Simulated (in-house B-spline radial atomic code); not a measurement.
Response of Fl III (Fl2+) as one setting changes: the radius of a hard wall (bohr). Method: LDA VWN5. A dash marks a strongly mixed or unbound state. A box has no continuum, so excitations may lie above minus the highest level. Computed with an all-electron radial atomic-structure program (B-spline basis): linear response of the closed shell [Rn] 5f14 6d10 7s2 with the functional's adiabatic kernel; scalar-relativistic (spin-free one-electron X2C), finite nucleus, no spin-orbit coupling, no double excitations, S, P, D and F terms only; shells from n = 5 respond. Only terms of natural parity with L up to 3 were computed.

The configuration is carried over from the isoelectronic series.

Spin-orbit coupling is strong here, so these LS terms don't match observed levels.

```
radius of a hard wall (bohr)  lowest 1P (eV)  lowest 3P, Tamm-Dancoff (eV)  minus highest occupied level (eV)  α (bohr³)
                         2.5   7s → 7p 39.99                 7s → 7p 37.41                             -1.660      3.441
                           3  7s → 7p 27.523                7s → 7p 25.196                             18.564      5.579
                         3.5  7s → 7p 21.391                7s → 7p 19.402                             26.005      7.714
                           4               ?                             ?                                  ?          ?
                         4.5  7s → 7p 16.642                7s → 7p 15.019                              30.02      10.77
                         5.5  7s → 7p 15.310                7s → 7p 13.840                              30.60         12
                         6.5               ?                             ?                                  ?          ?
                           8  7s → 7p 14.850                7s → 7p 13.473                              30.68      12.37
                          10  7s → 7p 14.840                7s → 7p 13.467                              30.68      12.37
                          15  7s → 7p 14.840                7s → 7p 13.467                              30.68      12.37
```

What belongs in the row for 6.5?

lowest 1P (eV): 7s → 7p 14.949; lowest 3P, Tamm-Dancoff (eV): 7s → 7p 13.546; minus highest occupied level (eV): 30.68; α (bohr³): 12.31.

What belongs in the row for 4?

lowest 1P (eV): 7s → 7p 18.274; lowest 3P, Tamm-Dancoff (eV): 7s → 7p 16.512; minus highest occupied level (eV): 28.891; α (bohr³): 9.495.

Timing: 10 timed runs behind this needed 1.1 to 1.7 s of wall time each (median 1.3 s), on one thread of AMD EPYC 9R45 (Zen 5). The hosts were shared, so the times are rough.
